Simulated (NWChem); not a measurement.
Isomers of C3H4BNO, each optimised at B3LYP/6-31G* with NWChem, gas phase unless a solvent is named. Flexible species stand in one conformer each, which need not be the lowest. Pople sets run with spherical d functions. Shieldings are non-relativistic GIAO values without spin-orbit effects.

A: O=CB1C=NC1
B: OB1C=CN=C1
C: OB1C=CC=N1

Q: Rank them by 11B shift against boron trifluoride, PBE0/pcSseg-1 (ppm), lowest first.

A: A (0.4), C (28.7), B (30.6)
